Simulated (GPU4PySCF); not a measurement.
Ga2(mu-OMe)2(Me)4 (C6H18Ga2O2), SMILES [CH3][Ga]([O]C)[CH3].C[O][Ga]([CH3])[CH3] (of the two monomers; the molecule is their bridged dimer), neutral, multiplicity 1. Atoms are numbered in the order given.

```xyz
28

Ga     0.0000     0.0000     1.4717
Ga     0.0000     0.0000    -1.4717
O     -0.9372     0.8953     0.0000
C     -1.1129     2.3014     0.0000
H     -1.6778     2.6042     0.8864
H     -1.6778     2.6042    -0.8864
H     -0.1528     2.8283     0.0000
C      1.1984     1.3149     2.3109
H      1.8627     0.8351     3.0340
H      1.8202     1.8026     1.5560
H      0.6385     2.0890     2.8428
C     -1.1984    -1.3149     2.3109
H     -0.6385    -2.0890     2.8428
H     -1.8627    -0.8351     3.0340
H     -1.8202    -1.8026     1.5560
O      0.9372    -0.8953     0.0000
C      1.1129    -2.3014     0.0000
H      1.6778    -2.6042    -0.8864
H      0.1528    -2.8283     0.0000
H      1.6778    -2.6042     0.8864
C      1.1984     1.3149    -2.3109
H      1.8627     0.8351    -3.0340
H      0.6385     2.0890    -2.8428
H      1.8202     1.8026    -1.5560
C     -1.1984    -1.3149    -2.3109
H     -0.6385    -2.0890    -2.8428
H     -1.8202    -1.8026    -1.5560
H     -1.8627    -0.8351    -3.0340
```

Geometry: ωB97X-D3(BJ)/def2-TZVP. The isomer is the one that the SMILES or the coordinates give; other isomers of the formula were not compared. One conformer was computed; it need not be the lowest.

Two levels are set side by side: PBE/pcSseg-1 (GPU4PySCF) and B3LYP/pcSseg-1 (GPU4PySCF). GIAO shifts against H2O (¹⁷O), TMS (¹H), TMS (¹³C) at the same level; non-relativistic, no solvent, atoms listed together averaged. Differences are taken from unrounded values.

| quantity | B3LYP |
|---|---|
| δ(¹⁷O) of O3, O16 (ppm) | 27.6 |
| δ(¹³C) of C4, C17 (ppm) | 55.4 |
| δ(¹³C) of C8, C12, C21, C25 (ppm) | -9.7 |

Problem. What does PBE give, and how far is it from B3LYP? (Estimate from the structure and the level; the computed values follow.)

Solution. 
| quantity | PBE | PBE minus B3LYP |
|---|---|---|
| δ(¹⁷O) of O3, O16 (ppm) | 39.3 | 11.7 |
| δ(¹³C) of C4, C17 (ppm) | 56.3 | 0.9 |
| δ(¹³C) of C8, C12, C21, C25 (ppm) | -9.0 | 0.7 |
